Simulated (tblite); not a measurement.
Question: Write Cartesian coordinates for `CN[Si@@H](O)N[SiH](N)N` as optimised with GFN2-xTB.

Answer: 
```
atom  x, y, z in Å
C1     2.1336    0.9821   -2.4323
N2     1.8378    1.2362   -1.0448
Si3    1.2135    0.0225    0.0090
O4     1.1135    0.6661    1.5070
N5    -0.3919   -0.5022   -0.3205
Si6   -1.5357   -1.1291    0.8356
N7    -2.9565   -1.3946   -0.1132
N8    -1.7659   -0.0885    2.1973
H9     1.2455    1.0249   -3.0750
H10    2.5647   -0.0128   -2.5178
H11    2.8600    1.7101   -2.8007
H12    1.4920    2.1757   -0.9135
H13    2.2021   -1.0588   -0.0145
H14    1.8984    1.0811    1.8529
H15   -0.5636   -0.7725   -1.2744
H16   -1.1361   -2.4220    1.3880
H17   -3.2680   -0.6451   -0.7104
H18   -3.7476   -1.7769    0.3765
H19   -0.9118    0.1527    2.6765
H20   -2.2891    0.7618    2.0459
```

Any rigid rotation of these coordinates is as good. Atoms count from 1 in this order. N8 (silicon-bound nitrogen) is pyramidal (angles 117.2°, 113.9° and 108.0°, sum 339.1°, 0.32 Å off the plane of its three neighbours). Si3 (oxygen-bound silicon) is distorted tetrahedral (angles from 103.8° to 115.8°). The N–Si distances run from 1.721 Å (Si3–N5, drawn single) to 1.743 Å (N5–Si6, drawn single), a spread of 0.022 Å. Of the pairs four or more bonds apart, those above aside, O4···N8 is among the closest relative to their van der Waals radii: 3.06 Å, 100 % of the sum of Bondi's values.

Bonds between heavy atoms (Å): C1–N2 1.441, N2–Si3 1.724, Si3–O4 1.633, Si3–N5 1.721, N5–Si6 1.743, Si6–N7 1.729, Si6–N8 1.729.

Structure optimised with GFN2-xTB, isolated species.

Point group: C1 (no symmetry element, even within 0.4 Å). Its GFN2-xTB frequencies are all real (lowest 24 cm⁻¹). The numbers are those of one conformer (C1–N2–Si3–O4 176°, N2–Si3–O4–H -52°, N2–Si3–N5–Si6 -152°, Si3–N5–Si6–N7 177°, N5–Si6–N7–H -49° and 179°).

Time: 1.6 s of wall time. Hardware: Arm Neoverse V1, one thread (shared host). This is the geometry optimisation.

The numbers are calculated, not measured.
